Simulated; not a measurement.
Ionisation ladder of lutetium, from Lu I to Lu IX. Each ion is in the ground configuration listed by NIST, and IE = E(next ion) - E(this ion). All-electron calculation, non-relativistic Kohn-Sham, r2SCAN, spin-unpolarised, spherical densities, point nucleus; meta-GGA in the generalised Kohn-Sham scheme; relativity is left out, which matters for an element this heavy. Program: a radial shooting solver on a logarithmic mesh with Libxc functionals.

| species | configuration | E (hartree) | IE, Delta-SCF (eV) | -e(HOMO) (eV) | HOMO | <r> HOMO (bohr) | IE, NIST (eV) | kind | error (eV) |
|---|---|---|---|---|---|---|---|---|---|
| Lu I | [Xe] 4f14 5d1 6s2 | -13856.0344 | 6.241 | 2.507 | 5d | 2.64 | 5.426 | exp. | +0.815 |
| Lu II | [Xe] 4f14 6s2 | -13855.8051 | 13.289 | 10.390 | 6s | 3.54 | 14.13 | semi-emp. | -0.841 |
| Lu III | [Xe] 4f14 6s1 | -13855.3167 | 18.923 | 16.199 | 6s | 3.34 | 20.959 | exp. | -2.036 |
| Lu IV | [Xe] 4f14 | -13854.6213 | 52.538 | 41.502 | 4f | 0.687 | 45.25 | semi-emp. | +7.289 |
| Lu V | [Xe] 4f13 | -13852.6905 | 76.105 | 63.961 | 4f | 0.658 | 66.8 | semi-emp. | +9.305 |
| Lu VI | [Xe] 4f12 | -13849.8937 | 102.10 | 88.590 | 4f | 0.635 | 98 | theory | +4.1 |
| Lu VII | [Kr] 4d10 4f13 5s2 5p4 | -13846.1416 | 113.39 | 99.982 | 4f | 0.646 | 117 | theory | -3.6 |
| Lu VIII | [Kr] 4d10 4f13 5s2 5p3 | -13841.9744 | 130.12 | 119.06 | 4f | 0.640 | 136 | theory | -5.9 |
| Lu IX | [Kr] 4d10 4f13 5s2 5p2 | -13837.1926 | 152.91 | 138.60 | 5p | 1.26 | 159 | theory | -6.1 |

Reference values: NIST Atomic Spectra Database (exp. = measured, semi-emp. = semi-empirical, theory = theoretical value adopted there). The ionisation energy per charge of the ion left behind rises most, in proportion, at Lu IV ([Xe] 4f14), from 6.308 to 13.135 eV. Against the entries that are not theoretical the mean signed error is +5.9 % and the largest +16.1 %. Relativity is left out here, which matters for elements this heavy. Spin polarisation and multiplet splitting are left out, so open shells lie too high by an amount that depends on their filling.

Beside tabulated values, note that spin-unpolarised runs miss the spin-polarisation part of the exchange energy of open shells.

Cost: 10 timed runs behind this took 0.1 to 2.8 s of wall time each (median 0.11 s), on one thread (processor not recorded).
